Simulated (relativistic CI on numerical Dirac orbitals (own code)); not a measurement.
# Electric-dipole lines of Lv106+

These numbers are calculated, not measured: Dirac-Coulomb-Breit CI, separate exchange-only KLI orbitals for each configuration, a model potential for QED, unscaled Slater integrals (own radial code, finite nucleus).

CI space (outside the closed core 1s2): 2s2.2p6, 2s2.2p5.3s, 2s2.2p5.3p, 2s2.2p5.3d, 2s.2p6.3s, 2s2.2p5.4s, 2s2.2p5.4p, 2s2.2p4.3s2, 2s.2p6.3p, 2s2.2p5.4d, 2s2.2p5.4f, 2s2.2p4.3s.3p, 2s.2p6.3d, 2s2.2p5.5s, 2s2.2p4.3s.3d, 2s2.2p5.5p, 2s2.2p4.3p2, 2s2.2p5.5d, 2s2.2p5.5f, 2s2.2p5.5g, 2s2.2p4.3p.3d, 2s2.2p4.3d2, 2s.2p5.3s2, 2s.2p6.4s, 2s.2p5.3s.3p, 2s.2p6.4p, 2s.2p6.4d, 2s.2p6.4f, 2s.2p5.3s.3d, 2s.2p5.3p2, 2s.2p5.3p.3d, 2s.2p6.5s, 2s.2p6.5p, 2s.2p6.5d, 2s.2p6.5f, 2s.2p6.5g. Levels of other configurations are missing.

| λ vac (nm) | Lower | Upper | A (s⁻¹) | log gf | S velocity/length |
| --- | --- | --- | --- | --- | --- |
| 0.05041 | 2s2.2p5.3s 3P°_2 [2] | 2s2.2p4.3s.3d 3D_3 [158] | 5.52e+15 | 0.17 | 1.00 |
| 0.05057 | 2s2.2p5.3s 1P°_1 [3] | 2s2.2p4.3s.3d 1D_2 [157] | 1.03e+16 | 0.30 | 1.00 |
| 0.05058 | 2s2.2p5.3s 3P°_2 [2] | 2s2.2p4.3s.3d 3P_2 [155] | 1.12e+16 | 0.33 | 0.99 |
| 0.05059 | 2s2.2p5.3s 3P°_2 [2] | 2s2.2p4.3s.3d 3D_3 [154] | 1.20e+16 | 0.51 | 1.00 |
| 0.05061 | 2s2.2p5.3p 3D_2 [4] | 2s2.2p4.3p.3d 3F°_3 [168] | 1.19e+16 | 0.50 | 1.00 |
| 0.05090 | 2s2.2p6 1S_0 [1] | 2s2.2p5.3d 1P°_1 [17] | 1.80e+16 | 0.32 | 1.00 |
| 0.14271 | 2s2.2p5.3p 3D_3 [6] | 2s2.2p5.4d 3F°_4 [30] | 8.92e+14 | 0.39 | 1.00 |
| 0.14674 | 2s2.2p5.3d 3F°_3 [11] | 2s2.2p5.4f 3G_4 [34] | 1.84e+15 | 0.73 | 1.00 |
| 0.14702 | 2s2.2p5.3d 3D°_2 [13] | 2s2.2p5.4f 3F_3 [37] | 1.47e+15 | 0.52 | 0.99 |
| 0.15677 | 2s2.2p5.3d 3F°_4 [14] | 2s2.2p5.4f 3G_5 [38] | 1.82e+15 | 0.87 | 1.00 |
| 0.15701 | 2s2.2p5.3d 1D°_2 [15] | 2s2.2p5.4f 1F_3 [40] | 1.49e+15 | 0.58 | 0.99 |
| 0.15730 | 2s2.2p5.3d 3D°_3 [16] | 2s2.2p5.4f 3F_4 [41] | 1.62e+15 | 0.73 | 0.99 |
| 0.30098 | 2s2.2p5.3p 3D_2 [4] | 2s2.2p5.3d 3F°_3 [11] | 1.74e+14 | 0.22 | 1.01 |
| 0.30189 | 2s2.2p5.3s 3P°_2 [2] | 2s2.2p5.3p 3D_3 [6] | 2.28e+14 | 0.34 | 1.01 |
| 0.33464 | 2s2.2p5.4d 3F°_4 [30] | 2s2.2p5.5f 3G_5 [70] | 3.38e+14 | 0.79 | 1.00 |
| 0.33889 | 2s2.2p5.4f 3G_4 [34] | 2s2.2p5.5g 3H°_5 [74] | 5.57e+14 | 1.02 | 1.00 |
| 0.33937 | 2s2.2p5.4f 3F_3 [37] | 2s2.2p5.5g 3G°_4 [77] | 4.96e+14 | 0.89 | 1.00 |
| 0.34751 | 2s2.2p5.4f 3G_5 [38] | 2s2.2p5.5g 3H°_6 [78] | 5.57e+14 | 1.12 | 1.00 |
| 0.34788 | 2s2.2p5.4f 1F_3 [40] | 2s2.2p5.5g 1G°_4 [80] | 4.96e+14 | 0.91 | 1.00 |
| 0.34801 | 2s2.2p5.4f 3F_4 [41] | 2s2.2p5.5g 3G°_5 [81] | 5.19e+14 | 1.02 | 1.00 |

Terms are leading LS components. Brackets give the number of a level in order of energy, since labels repeat. The list gives strong lines, with weight on those to low levels, among the lowest 195 of 838 levels, so that lines to higher ones, which can be the strongest, are missing. Levels whose partners in the same complex of configurations lie outside the list can be far off, and so can their lines. Rates are taken at the computed energies, electric ones in the length gauge. A velocity-to-length ratio far from 1 marks an uncertain rate.

At this charge energies of transitions that change n are usually good to better than 1 %, and those within a shell (Δn = 0) to a few per cent.

LS names give the leading component of a level, which can be under half, so a name can repeat, a term be missing and a line seem to break the LS rules.

Cost: the run behind this took 3.6 s (wall time) on one thread (processor not recorded).
